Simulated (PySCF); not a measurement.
C3H8BFO, SMILES COB(C)CF. Atoms are numbered in the order given.

```xyz
14

C      2.4509     0.2521     0.1291
O      1.2414    -0.4199     0.3548
B      0.0193     0.0321    -0.0151
C     -0.2394     1.3926    -0.7616
C     -1.1608    -0.9532     0.3745
F     -2.4061    -0.4843     0.0053
H      2.3137     1.2006    -0.4132
H      3.1234    -0.3942    -0.4562
H      2.9371     0.4653     1.0940
H      0.2755     1.4196    -1.7373
H     -1.3132     1.5414    -0.9371
H      0.1398     2.2525    -0.1837
H     -0.9971    -1.9415    -0.0965
H     -1.1564    -1.1350     1.4664
```

The structure is a stationary point at PBE0-D3(BJ)/def2-SVP. The geometry has at least one imaginary mode, so it is a saddle point at that level. The structure was generated by enumeration, and PubChem lists no compound with its InChIKey, so it may never have been made. The values are those of a single conformer.

Calculation: PySCF with CAM-B3LYP/def2-TZVP.

Atomic charges (e):

```
atom  Löwdin    IAO  Mulliken
----  ------  -----  --------
C1     -0.31  -0.18     -0.19
O2      0.36  -0.38       [?]
B3     -0.68   0.43       [?]
C4     -0.27  -0.60     -0.45
C5     -0.27  -0.11       [?]
F6      0.08  -0.34     -0.26
H7      0.12   0.13       [?]
H8      0.11   0.15       [?]
H9      0.11   0.15       [?]
H10     0.15   0.15      0.13
H11     0.15   0.16      0.15
H12     0.15   0.15      0.13
H13     0.15   0.15      0.11
H14     0.15   0.15      0.11
```

Task: Complete the blanks. (Estimate from the structure and the level; the computed values follow.)

Result: 
- O2, Mulliken: -0.26
- B3, Mulliken: 0.11
- C5, Mulliken: 0.06
- H7, Mulliken: 0.11
- H8, Mulliken: 0.13
- H9, Mulliken: 0.13

Task: Give the Mayer and Wiberg (Löwdin basis) orders of the bonds. (The exact figures need the calculation; the answer reports its results.)

Result: 
```json
[
 {"bond": "C1–O2", "Mayer": "0.90", "Wiberg": "1.41"},
 {"bond": "O2–B3", "Mayer": "1.34", "Wiberg": "1.86"},
 {"bond": "B3–C4", "Mayer": "1.02", "Wiberg": "1.30"},
 {"bond": "B3–C5", "Mayer": "1.02", "Wiberg": "1.19"},
 {"bond": "C5–F6", "Mayer": "0.93", "Wiberg": "1.62"},
 {"bond": "C1–H7", "Mayer": "0.98", "Wiberg": "0.91"},
 {"bond": "C1–H8", "Mayer": "0.98", "Wiberg": "0.94"},
 {"bond": "C1–H9", "Mayer": "0.98", "Wiberg": "0.93"},
 {"bond": "C4–H10", "Mayer": "0.95", "Wiberg": "0.85"},
 {"bond": "C4–H11", "Mayer": "0.96", "Wiberg": "0.86"},
 {"bond": "C4–H12", "Mayer": "0.95", "Wiberg": "0.86"},
 {"bond": "C5–H13", "Mayer": "0.95", "Wiberg": "0.85"},
 {"bond": "C5–H14", "Mayer": "0.95", "Wiberg": "0.85"}
]
```
